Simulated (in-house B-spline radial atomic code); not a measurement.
## Removing one electron from Pa13+

Closed shell [Xe] 4f14 5d10. Computed with a B-spline radial code for spherical atoms: Koopmans values of Dirac-Hartree-Fock plus a diagonal self-energy, in second order or with its direct term screened (direct RPA, with the hole-particle interaction, or full time-dependent Hartree-Fock), linearised in energy; no-pair Dirac-Coulomb Hamiltonian, finite nucleus. Shifts add to the Koopmans value (the ΔSCF shift is orbital relaxation alone); the final value takes TDHF screening with Breit and QED.

Command:
```bash
python run_mb.py task.json out
```
Settings (nuclear radius in fm, box in bohr, cutoff in hartree):
```
basis_form          2
Z                   91
core_configuration  [Xe] 4f14 5d10
rms_radius          5.69952
mass_number         231
speed_of_light      137.036
box_radius          6.153
lmax                7
intervals           59
virtual_cutoff      33124.0
```

Time taken, with all properties: 3.2 min on 1 thread of Arm Neoverse V2, on a shared host.

Energies in eV:

```tsv
subshell	Koopmans	ΔSCF shift	second order	direct RPA	hole-particle	TDHF	Breit + QED	final
5d5/2	293.01	-1.072	?	?	?	?	?	?
5d3/2	301.26	-1.191	0.238	0.446	0.316	0.328	-0.160	301.43
```

(1) What does the self-energy do to 5d5/2?

Answers

(1) It shifts the removal energy by 0.247 eV in second order, 0.463 with direct RPA, 0.345 with the hole-particle term and 0.358 with TDHF screening (quasi-particle weight 0.985); Breit and QED add -0.051 eV. The final value is 293.32 eV, against 292 ± 3 eV (NIST, tabulated theory).
